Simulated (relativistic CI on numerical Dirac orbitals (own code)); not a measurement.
Slater and spin-orbit integrals, Fm60+

Method of calculation: Dirac-Coulomb-Breit CI, separate exchange-only KLI orbitals for each configuration, model QED (radiative potential, 1s self-energy scaled to tabulated hydrogen-like ionisation energies), unscaled Slater integrals (own radial code, finite nucleus).

Slater integrals F^k, G^k are unscaled and averaged over j, outside the closed core [Ar] 3d10; ζ comes from projecting the Hamiltonian with its Breit term on Σ l·s of the shell.

- 4s2 4p6 4d4: F^2(4d,4d) = 363100, F^4(4d,4d) = 247420, ζ(4d) = 289000 cm⁻¹; <r>(4d) = 0.2735, <r^2>(4d) = 0.08574 (bohr units).
- 4s2 4p6 4d3 4f: F^2(4d,4d) = 362920, F^4(4d,4d) = 247290, ζ(4d) = 288730, F^2(4d,4f) = 367880, F^4(4d,4f) = 237990, G^1(4d,4f) = 351260, G^3(4d,4f) = 249910, G^5(4d,4f) = 186010, ζ(4f) = 62785 cm⁻¹; <r>(4d) = 0.2737, <r^2>(4d) = 0.08584, <r>(4f) = 0.2499, <r^2>(4f) = 0.07035 (bohr units).
- 4s2 4p5 4d5: ζ(4p) = 2.5002e+06, F^2(4d,4d) = 363050, F^4(4d,4d) = 247380, F^2(4p,4d) = 362130, G^1(4p,4d) = 443790, G^3(4p,4d) = 284770, ζ(4d) = 288340 cm⁻¹; <r>(4p) = 0.2728, <r^2>(4p) = 0.08475, <r>(4d) = 0.2735, <r^2>(4d) = 0.08575 (bohr units).

(1) Give the Racah parameters of the d shell in 4s2 4p6 4d4.

Averages of the first 10 configurations, taken without configuration mixing, which lowers the lowest level and can move excited configurations by several eV; other configurations of the list can lie among them:

```json
{"Configuration": "4s2 4p6 4d4", "Parity": "even", "States": "210", "Average energy above the lowest level (eV)": "219.5"}
{"Configuration": "4s2 4p6 4d3 4f", "Parity": "odd", "States": "1680", "Average energy above the lowest level (eV)": "586.7"}
{"Configuration": "4s2 4p5 4d5", "Parity": "odd", "States": "1512", "Average energy above the lowest level (eV)": "706.0"}
{"Configuration": "4s 4p6 4d5", "Parity": "even", "States": "504", "Average energy above the lowest level (eV)": "1213.3"}
{"Configuration": "4s 4p6 4d4 4f", "Parity": "odd", "States": "5880", "Average energy above the lowest level (eV)": "1577.1"}
{"Configuration": "4s2 4p6 4d3 5s", "Parity": "even", "States": "240", "Average energy above the lowest level (eV)": "1334.7"}
{"Configuration": "4s2 4p6 4d3 5d", "Parity": "even", "States": "1200", "Average energy above the lowest level (eV)": "1784.4"}
{"Configuration": "4s2 4p6 4d3 5g", "Parity": "even", "States": "2160", "Average energy above the lowest level (eV)": "2070.2"}
{"Configuration": "4p6 4d6", "Parity": "even", "States": "210", "Average energy above the lowest level (eV)": "2214.3"}
{"Configuration": "4p5 4d7", "Parity": "odd", "States": "720", "Average energy above the lowest level (eV)": "2696.2"}
```

Results:

(1) B = F²/49 − 5F⁴/441 = 4605 cm⁻¹ and C = 35F⁴/441 = 19636 cm⁻¹.

Timing: the calculation behind this took 1.7 s on one thread of Arm Neoverse V1. The host was shared, so the time is rough.
